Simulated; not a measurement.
Species: Gd. Configuration: [Xe] 4f7 5d1 6s2.

Method: scalar-relativistic Kohn-Sham, exchange-only B88, spin-polarised, spherical densities, point nucleus; open shells are filled with parallel spins first (spin-orbit coupling, left out, can overturn this in heavy ions); computed with a radial shooting solver on a logarithmic mesh with Libxc functionals.

Energy parts (eV):
total: -306644.85
kinetic: 329399.57
electron-nucleus: -748225.06
Hartree: 118885.54
exchange: -6704.90

Orbitals (lengths in bohr, moments of r in powers of bohr; r(max) is where P^2 peaks; r(90%) holds 90 % of the orbital's charge):
| orbital | occ. | eigenvalue (eV) | r(max) | <1/r> | r(90%) |
|---|---|---|---|---|---|
| 1s up | 1 | -50108.89 | 0.01392 | 71.67 | 0.0396 |
| 1s down | 1 | -50108.89 | 0.01392 | 71.67 | 0.0396 |
| 2s up | 1 | -8271.831 | 0.07900 | 16.62 | 0.144 |
| 2s down | 1 | -8271.755 | 0.07900 | 16.62 | 0.144 |
| 2p up | 3 | -7360.741 | 0.06394 | 15.52 | 0.134 |
| 2p down | 3 | -7360.687 | 0.06394 | 15.52 | 0.134 |
| 3s up | 1 | -1833.042 | 0.2243 | 6.096 | 0.359 |
| 3s down | 1 | -1830.315 | 0.2242 | 6.103 | 0.358 |
| 3p up | 3 | -1550.862 | 0.2201 | 5.730 | 0.364 |
| 3p down | 3 | -1548.147 | 0.2200 | 5.737 | 0.363 |
| 3d up | 5 | -1178.120 | 0.1801 | 5.438 | 0.345 |
| 3d down | 5 | -1176.025 | 0.1799 | 5.444 | 0.344 |
| 4s up | 1 | -370.2136 | 0.5156 | 2.571 | 0.794 |
| 4s down | 1 | -363.6404 | 0.5154 | 2.570 | 0.794 |
| 4p up | 3 | -277.2148 | 0.5381 | 2.363 | 0.851 |
| 4p down | 3 | -270.6814 | 0.5378 | 2.362 | 0.851 |
| 4d up | 5 | -148.6207 | 0.5589 | 2.083 | 0.955 |
| 4d down | 5 | -142.1467 | 0.5586 | 2.080 | 0.957 |
| 5s up | 1 | -50.0920 | 1.191 | 1.002 | 1.91 |
| 5s down | 1 | -46.2829 | 1.205 | 0.9819 | 1.94 |
| 5p up | 3 | -27.3704 | 1.348 | 0.8439 | 2.28 |
| 5p down | 3 | -24.3557 | 1.370 | 0.8212 | 2.34 |
| 4f up | 7 | -9.5708 | 0.5664 | 1.531 | 1.46 |
| 6s up | 1 | -3.8217 | 3.327 | 0.3191 | 5.86 |
| 4f down | 0 | -3.7376 | 0.5690 | 1.482 | 1.59 |
| 6s down | 1 | -3.0547 | 3.536 | 0.2946 | 6.42 |
| 5d up | 1 | -2.3192 | 1.950 | 0.4804 | 4.58 |
| 5d down | 0 | -0.9760 | 2.077 | 0.4121 | 5.91 |

The highest occupied level is 5d up at -2.319 eV. The configuration is held as typed, so some empty levels lie below it. Spin moment in Bohr magnetons: 8. The density falls to 0.001 e/bohr^3 at r = 5.26 bohr.

Time and hardware: the run behind this took 0.3 s of wall time on one thread (processor not recorded).
